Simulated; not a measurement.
Q: The table gives one normalised radial function P(r) = r R(r) of Mc in [Rn] 5f14 6d10 7s2 7p3 (r in bohr). All-electron calculation, scalar-relativistic Kohn-Sham, PBE, spin-polarised, spherical densities, finite nucleus; open shells are filled with parallel spins first (spin-orbit coupling, left out, can overturn this in heavy ions); Fermi nuclear charge, rms radius 6.1 fm (estimated from 0.836 A^(1/3) + 0.57 fm). Program: a radial shooting solver on a logarithmic mesh with Libxc functionals.

| r | P |
|---|---|
| 0.001858 | 0.0052 |
| 0.002559 | 0.0083 |
| 0.003524 | 0.0130 |
| 0.004853 | 0.0201 |
| 0.006683 | 0.0301 |
| 0.009203 | 0.0433 |
| 0.01267 | 0.0583 |
| 0.01745 | 0.0705 |
| 0.02423 | 0.0703 |
| 0.03337 | 0.0450 |
| 0.04595 | -0.0109 |
| 0.06328 | -0.0764 |
| 0.08714 | -0.0933 |
| 0.12 | -0.0105 |
| 0.1653 | 0.1121 |
| 0.2276 | 0.0987 |
| 0.3159 | -0.0956 |
| 0.4351 | -0.1759 |
| 0.5992 | 0.0500 |
| 0.8251 | 0.2793 |
| 1.136 | 0.1454 |
| 1.565 | -0.2534 |
| 2.155 | -0.5677 |
| 2.968 | -0.6146 |
| 4.12 | -0.4346 |
| 5.673 | -0.2115 |
| 7.813 | -0.0687 |
| 10.76 | -0.0127 |

Which n and l does it have? It may be an empty orbital.

A: n = 7, l = 1: the number of nodes gives n - l - 1 = 5, the rise at small r (about r^(l+1), flatter next to the nucleus through relativity) gives l, and the extent must fit the shell. The curve is that of 7p up; the table hardly tells the two spins apart. 7p up: eigenvalue -4.790 eV, 5 radial nodes at r = 0.0436, 0.123, 0.273, 0.569, 1.29 bohr, <r> = 3.24 bohr, 90 % of the charge inside 4.84 bohr.

Run time: the calculation behind this took 0.27 s on one thread (processor not recorded).
